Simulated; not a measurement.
Program: an electronic-structure code. Geometries: PBE0-D4/def2-TZVP. ΔE: electronic, gas phase. CCSD(T)/CBS adds triple-zeta CCSD(T) − MP2 to the extrapolated MP2 energy (def2 sets, frozen cores). This one scheme is used for every species. Functionals use def2-TZVPP. B3LYP here is the variant with VWN-RPA as its local correlation; programs differ in this. Each species was taken in one conformer, which may not be the lowest.

`C=N[SiH2]O[SiH3]` + `[CH3][AlH2]` → `[AlH2][SiH2]O[SiH3]` + `C=NC`  (formal exchange of groups at the Si–N bond)

| level | ΔE (kcal/mol) | difference from CCSD(T)/CBS |
| --- | --- | --- |
| PBE-D4 | 23.8 | -4.7 |
| r2SCAN-D4 | 28.2 | -0.3 |
| PBE0-D4 | 25.2 | -3.3 |
| B3LYP-D4 | 28.0 | -0.5 |
| ωB97X-V | 27.3 | -1.2 |
| ωB97M-V | 30.3 | 1.8 |
| B2PLYP | 28.8 | 0.3 |
| PBE | 23.3 | -5.2 |
| HF/def2-TZVPP | 29.4 | 0.9 |
| SCS-MP2/def2-TZVPP | 29.7 | 1.2 |
| CCSD/def2-TZVPP | 27.8 | -0.7 |
| HF/def2-QZVPP | 29.8 | 1.3 |
| MP2/def2-QZVPP | 31.4 | 2.9 |
| SCS-MP2/def2-QZVPP | 30.3 | 1.8 |
| HF/CBS(def2) | 29.8 | 1.3 |
| MP2/CBS(def2) | 31.7 | 3.2 |
| CCSD(T)/CBS | 28.5 | 0 |

Largest T1 diagnostic among the species: 0.013.

From PBE to PBE0 (25 % exact exchange), in def2-TZVPP and without D4, ΔE moves by +1.4 kcal/mol.

CCSD(T)/CBS has its own doubt, a few kJ/mol and more with outer-core shells, so smaller differences from it don't rank the levels.

Wall times of runs on species here (7 to 12 atoms): PBE-D4/def2-TZVPP single point (4 runs), 1.3 to 3.1 s each on 2 to 4 threads; CCSD(T)/def2-QZVPP single point, 6.2 min on 2 threads. The processor was Arm Neoverse V1 (where recorded). Some hosts were shared with other jobs. The program was a development build.
